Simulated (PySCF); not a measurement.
# Finite-field polarisability of B⁻ (boron, charge -1)

[He] 2s2 2p2, high-spin 3P determinant. Calculation: PySCF 2.14, in dyall-av3z; scalar relativity by spin-free X2C-1e. Frozen: 1s2. Energy changes in a uniform field (μhartree):

```tsv
axis	F (au)	HF	MP2	CCSD	CCSD(T)
x	0.0019	-96.688	-103.118	-104.843	-107.440
x	0.0038	-386.808	-412.513	-419.378	-429.754
y	0.0011	-92.816	-93.942	-109.241	-113.709
y	0.0022	-379.981	-373.871	-440.978	-457.216
```

By symmetry the remaining axis equals y.

(1) Derive α along x at CCSD(T) from the two fields.

(2) And the mean polarisability at each level?

The polarisability of an anion needs two sets of diffuse s and p functions; this basis lacks them, so these values show the method and not the converged property.

## Answers

(1) With ΔE = −αF²/2 − γF⁴/24, α = −(16 ΔE(F) − ΔE(2F))/(6F²) = 59.52 bohr³.

(2) The components xx, yy, zz at CCSD(T) are 59.52, 187.6, 187.6, the third axis being equal by symmetry to one of the two computed. Means: HF 119.3, MP2 122.7, CCSD 139.4, CCSD(T) 144.9 bohr³.
